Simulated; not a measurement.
Species: Nb XXXVII. Configuration: [He] 2s2 2p1.

Method: Dirac Kohn-Sham, RPBE, spin-unpolarised, spherical densities, point nucleus; open shells fill j = l - 1/2 first; computed with a radial shooting solver on a logarithmic mesh with Libxc functionals.

Energy parts (eV):
total: -61814.673
kinetic: 64909.284
electron-nucleus: -129329.147
Hartree: 3686.384
exchange-correlation: -1081.194

Orbitals (lengths in bohr, moments of r in powers of bohr; <r^-3> diverges for s and p1/2):
orbital  occ.  eigenvalue (eV)  <r^-3>
1s1/2       2        -21709.97       -
2s1/2       2        -5037.965       -
2p1/2       1        -4922.157       -
2p3/2       0        -4808.901    2582
3s1/2       0        -2147.031       -
3p1/2       0        -2109.502       -
3p3/2       0        -2077.448   741.0
3d3/2       0        -2041.047   138.5
3d5/2       0        -2031.970   132.0

The highest occupied level is 2p1/2 at -4922.2 eV. The density falls to 0.001 e/bohr^3 at r = 0.51 bohr. Summed over all electrons, <r^2> = 0.07394 bohr^2, which gives a Langevin (diamagnetic) susceptibility term of -0.0586 x 10^-6 cm^3/mol.

Run on one thread of a shared host, so times are rough (Intel(R) Xeon(R) 6975P-C): 0.04 s of CPU time, 0.04 s wall, 13 iterations on 2476 mesh points.
